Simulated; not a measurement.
Cost and result up the ladder for FeCpI(PF3)2 (C5H5F6FeIP2) (20 atoms). Charge 0, multiplicity 1. Geometry: PBE0-D4/def2-SVP.

```xyz
20

Fe   -0.292    0.012   -0.109
C    -0.284    0.926    1.757
C     1.044    0.559    1.356
C     1.075   -0.843    1.167
C    -0.233   -1.359    1.452
C    -1.053   -0.263    1.821
H    -0.639    1.931    1.977
H     1.886    1.236    1.218
H     1.944   -1.423    0.860
H    -0.543   -2.402    1.399
H    -2.116   -0.318    2.048
I    -2.729    0.102   -1.003
P     0.116   -1.362   -1.606
F    -0.554   -2.795   -1.532
F     1.617   -1.879   -1.743
F    -0.134   -1.063   -3.135
P     0.087    1.732   -1.203
F    -0.156    1.827   -2.759
F     1.577    2.297   -1.196
F    -0.613    3.085   -0.770
```

The program on 6 threads of Intel Xeon on a shared host. Times are rough, and most runs start from the orbitals of an earlier one. No level here is sound enough to serve as a yardstick. Binding counts from free atoms at the same level (Fe quintet, C triplet, H doublet, I doublet, P quartet, F doublet; other spins of the atoms weren't run), without zero-point energy or a counterpoise term.

In the def2 sets I takes a core potential; there is no spin–orbit coupling.

Run but left out: MP2/def2-SVP (restricted singlet, unstable towards broken spin symmetry).

| level | functions | wall time |
| --- | --- | --- |
| PBE-D4/def2-SVP | 272 | 4.8 s |
| PBE0-D4/def2-SVP | 272 | 9.5 s |
| PBE-D4/def2-TZVP | 540 | 13 s |
| r2SCAN-D4/def2-TZVP (with forces) | 540 | 27 s |
| PBE0-D4/def2-TZVP | 540 | 35 s |

(1) Estimate what each level gives for the binding energy per atom (eV).

Answers

(1) 
```json
{"level": "PBE-D4/def2-SVP", "binding energy per atom (eV)": "4.60", "remarks": "restricted SCF unstable in HF"}
{"level": "PBE0-D4/def2-SVP", "binding energy per atom (eV)": "4.34", "remarks": "restricted SCF unstable in HF"}
{"level": "PBE-D4/def2-TZVP", "binding energy per atom (eV)": "4.59", "remarks": "restricted SCF unstable in HF"}
{"level": "r2SCAN-D4/def2-TZVP (with forces)", "binding energy per atom (eV)": "4.43", "remarks": "restricted SCF unstable in HF"}
{"level": "PBE0-D4/def2-TZVP", "binding energy per atom (eV)": "4.36", "remarks": "restricted SCF unstable in HF"}
```
